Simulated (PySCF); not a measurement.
# [Lu(Cp)]2+ at several levels of theory

Computed with PySCF 2.14.0 (density fitting, no spin-orbit coupling) at the geometry relaxed with PBE0:

```xyz
11
[Lu(Cp)]2+ (singlet in the valence; each metal's 4f electrons, 14 of them, lie in its core potential, out of spins and levels)
Lu    0.0000    0.0000   -0.5207
C     1.2121    0.0000    1.5955
C     0.3746    1.1528    1.5955
C    -0.9806    0.7125    1.5955
C    -0.9806   -0.7124    1.5955
C     0.3746   -1.1528    1.5955
H     2.3071    0.0000    1.6354
H     0.7129    2.1941    1.6354
H    -1.8664    1.3561    1.6354
H    -1.8665   -1.3560    1.6354
H     0.7129   -2.1941    1.6354
```

```json
{"level": "PBE0", "basis": "Lu lcecp-1-SVP with ECP60, C def2-SVP, H def2-SVP", "state": "singlet", "HOMO (eV)": "-17.33", "gap (eV)": "4.74", "charge on Lu1 (e)": "1.44", "population of f-type functions on Lu1 (polarisation alone where 4f lies in the core)": "0.03", "dipole about the centre of mass (D)": "2.29", "largest force component (eV/Å)": "0.00"}
{"level": "revPBE", "basis": "the same", "state": "singlet", "HOMO (eV)": "-16.32", "gap (eV)": "2.98", "charge on Lu1 (e)": "1.35", "population of f-type functions on Lu1 (polarisation alone where 4f lies in the core)": "0.03", "dipole about the centre of mass (D)": "1.83", "largest force component (eV/Å)": "0.53"}
{"level": "PBE0", "basis": "Lu lcecp-1-TZVP with ECP60, C def2-TZVP, H def2-TZVP", "state": "singlet", "HOMO (eV)": "-17.17", "gap (eV)": "4.67", "charge on Lu1 (e)": "1.71", "population of f-type functions on Lu1 (polarisation alone where 4f lies in the core)": "0.02", "dipole about the centre of mass (D)": "2.15", "largest force component (eV/Å)": "0.35"}
```

In the lcecp rows the 4f levels are missing from HOMO and gap, and the state counts the valence alone.

Charges are Mulliken's, which hang on the basis. The relaxation used the grid (50, 194), these runs (75, 302) or, all-electron (x2c bases, spin-free X2C Hamiltonian), (99, 590).

Problem. What does M06-L with Lu lcecp-1-SVP with ECP60, C def2-SVP, H def2-SVP give here?

Solution. state singlet, HOMO (eV) -16.44, gap (eV) 3.74, charge on Lu1 (e) 1.53, population of f-type functions on Lu1 (polarisation alone where 4f lies in the core) 0.03, dipole about the centre of mass (D) 2.47, largest force component (eV/Å) 0.13. Time: 18 s on 2 threads of Arm Neoverse V1, with other jobs on the host, from an already converged density.

In the first row's basis the gap widens with exact exchange: 3.0 to 3.7 eV for revPBE, M06-L (none); 4.7 eV for PBE0 (a fixed share).

An lcecp potential fixes the number of 4f electrons, so in runs with it no electron can move into or out of that shell.
